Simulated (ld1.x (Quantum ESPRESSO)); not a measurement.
**thorium (Th): variants of one TM potential**

Base potential:

thorium, norm-conserving Troullier–Martins (Kleinman–Bylander form), made with ld1.x (Quantum ESPRESSO) 7.5 (PBE, fully relativistic). Core [Rn], reference 5f0 6d3 7s1 7p0. Waves: 7s (bound): rc 3.90 bohr; 7p (bound, empty): rc 4.20 bohr; 5f (bound, empty): rc 0.40 bohr; 6d (bound): rc 4.15 bohr. Local part: the d channel. Core correction: a·sin(br)/r model core inside 0.20 bohr.

Open shells are filled in proportion to 2j + 1 (rel_dist='average').

Cutoffs, loose and tight: the cutoffs (Ry, on a coarse ladder) from which the occupation-weighted sum of valence levels, in a spherical-Bessel basis at the reference potential, stays within 10 and 1 mRy of its value at 400 Ry. They do not see the model core or the augmentation charge, which bear on the density cutoff. Test errors are all-electron minus pseudo excitation energies from the reference, over the configurations 5f0 6d2 7s2 7p0; 5f0 6d2 7s1 7p0; 5f0 6d2 7s0 7p0; 5f0 6d3 7s0 7p0; 5f1 6d2 7s0 7p0; 5f0 6d2 7s0 7p1; 5f0 6d1 7s2 7p1. A dash means not determined; rows that change the core or the reference have their own tests. The largest error is taken over the tests solved by every variant that gives reliable tests at all: 5f0 6d2 7s0 7p0; 5f0 6d2 7s2 7p0; 5f0 6d3 7s0 7p0.

A true bound ghost makes a file unfit for plane-wave use even where its test errors are small: the radial tests pick states by their node count and pass the ghost by. Where a test does run into it, the solver fails or the error is huge.

For the base: The 5f radius (0.40 bohr) lies inside the outermost node of the all-electron wave (0.46 bohr), which a nodeless pseudo-wave cannot match soundly.

```tsv
change	outcome	cutoff, loose	cutoff, tight	bound ghosts	largest test error (meV)
base	generated, misses its reference levels by 0.30 eV	8 Ry	10 Ry	s	-81
wave 7s (bound): rc 3.90 bohr becomes 7s (bound): rc 2.54 bohr	generated, misses its reference levels by 0.30 eV	15 Ry	35 Ry	s	-105
wave 7s (bound): rc 3.90 bohr becomes 7s (bound): rc 3.26 bohr	generated, misses its reference levels by 0.30 eV	8 Ry	10 Ry	s	-82
wave 7s (bound): rc 3.90 bohr becomes 7s (bound): rc 3.56 bohr	generated, misses its reference levels by 0.30 eV	8 Ry	10 Ry	s	-80
wave 7s (bound): rc 3.90 bohr becomes 7s (bound): rc 4.16 bohr	generated, misses its reference levels by 0.30 eV	8 Ry	10 Ry	s	-87
wave 7s (bound): rc 3.90 bohr becomes 7s (bound): rc 5.16 bohr	generated, misses its reference levels by 0.30 eV	8 Ry	10 Ry	s	-159
wave 7s (bound): rc 3.90 bohr becomes 7s (bound): rc 5.90 bohr	generated, misses its reference levels by 0.30 eV	8 Ry	10 Ry	s	-242
```

What comes out with this change to the base: wave 7s (bound): rc 3.90 bohr becomes 7s (bound): rc 4.72 bohr?

outcome: generated, misses its reference levels by 0.30 eV; cutoff, loose: 8 Ry; cutoff, tight: 10 Ry; bound ghosts: s; largest test error (meV): -116.

Reading the sweep of the s radius (base included, trends over the rows without a ghost): Bound ghosts are found at 2.54, 3.26, 3.56, 3.9, 4.16, 4.72, 5.16, 5.9 bohr. Every judged row has one, so this setting neither creates nor removes them.

Time and hardware: 8 timed runs behind this took 3.5 to 4.2 s of wall time each (median 3.9 s), on one thread (processor not recorded).
